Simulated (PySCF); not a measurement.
Screening by computed properties: pick the candidate that meets the target.

Each SMILES stands for a single optimised conformer of the isolated species, non-relativistic unless stated. Electronic properties by PySCF.

The conformers computed, where there is a choice (atom-mapped SMILES and torsion angles):
- `[SH:1][SiH2:2][SiH2:3][c:4]1[cH:5][cH:6][cH:7][n:8][cH:9]1`: S1–Si2–Si3–C4 -46°, Si2–Si3–C4–C5 82°, H–S1–Si2–Si3 53°
- `[CH3:1][CH2:2][NH:3][Si@@H:4]([NH:5][CH3:6])[C:7]([F:8])([F:9])[F:10]`: C1–C2–N3–Si4 83°, C2–N3–Si4–N5 72°, N3–Si4–N5–C6 168°, N3–Si4–C7–F8 -66°
- `[CH3:1][S:2][SiH2:3][Si@H:4]([CH2:5][F:6])[SiH2:7][SiH3:8]`: C1–S2–Si3–Si4 -171°, S2–Si3–Si4–C5 -175°, Si3–Si4–C5–F6 -61°, Si3–Si4–Si7–Si8 166°
- `[CH:1]#[C:2]/[CH:3]=[CH:4]/[CH:5]=[S:6]`: C3–C4–C5–S6 180°
- `[CH3:1][CH2:2][O:3][C:4]1=[CH:5][O:6][CH:7]=[CH:8][CH2:9]1`: C1–C2–O3–C4 180°, C2–O3–C4–C5 0°
- `[CH3:1][CH2:2][CH2:3][CH2:4][n:5]1[n:6][cH:7][c:8]([CH3:9])[n:10]1`: C1–C2–C3–C4 180°, C2–C3–C4–N5 -65°, C3–C4–N5–N6 -73°
- `[CH3:1][C:2]([CH3:3])([CH3:4])[CH2:5][n:6]1[cH:7][cH:8][n:9][n:10]1`: C1–C2–C5–N6 -53°, C2–C5–N6–C7 96°

(1) Wanted: HOMO–LUMO gap below 6.1 eV (PBE0/pcSseg-1) and dipole moment below 1.2 D (PBE0/pcSseg-1), at GFN2-xTB geometries. Which candidate meets both?
A. `CCOC1=COC=CC1`
B. `CS[SiH2][Si@H](CF)[SiH2][SiH3]`
C. `CN[Si@@H](C(F)(F)F)NCC`
D. `CCCCN1N=CC(C)=N1`
E. `S[SiH2][SiH2]C1=CC=CN=C1`
F. `C#C/C=C/C=S`

(2) Wanted: HOMO energy between -7 eV and -6.8 eV (PBE0/pcSseg-1) and smallest rotational constant below 0.9 GHz (GFN2-xTB), at GFN2-xTB geometries. Which candidate meets both?
A. `C1=CCC(OCC)=CO1`
B. `C#C/C=C/C=S`
C. `CCN[Si@@H](NC)C(F)(F)F`
D. `CC(C)(C)Cn1ccnn1`
E. `S[SiH2][SiH2]C1=CC=CN=C1`
F. `CS[SiH2][Si@H](CF)[SiH2][SiH3]`

Results:

(1) B. Computed values:
```csv
species,HOMO–LUMO gap,dipole moment
C#C/C=C/C=S,3.40 eV,3.17 D
CS[SiH2][Si@H](CF)[SiH2][SiH3],5.52 eV,0.83 D
S[SiH2][SiH2]C1=CC=CN=C1,5.95 eV,1.30 D
CCOC1=COC=CC1,6.29 eV,1.07 D
CCCCN1N=CC(C)=N1,7.26 eV,0.49 D
CN[Si@@H](C(F)(F)F)NCC,7.47 eV,3.73 D
```

(2) C. Computed values:
| species | HOMO energy | smallest rotational constant |
| --- | --- | --- |
| CC(C)(C)Cn1ccnn1 | -7.51 eV | 0.821 GHz |
| S[SiH2][SiH2]C1=CC=CN=C1 | -7.24 eV | 0.514 GHz |
| CCN[Si@@H](NC)C(F)(F)F | -6.91 eV | 0.576 GHz |
| CS[SiH2][Si@H](CF)[SiH2][SiH3] | -6.76 eV | 0.310 GHz |
| C#C/C=C/C=S | -6.59 eV | 0.960 GHz |
| C1=CCC(OCC)=CO1 | -5.74 eV | 0.769 GHz |

Cost: 7 timed runs behind this (PBE0/pcSseg-1 NMR shielding; inputs of 10 to 23 atoms) took 23 s to 2.1 min of wall time each (median 82 s), on one thread of various Arm Neoverse and Intel Xeon processors (where recorded). Some hosts were shared, so the times are rough.
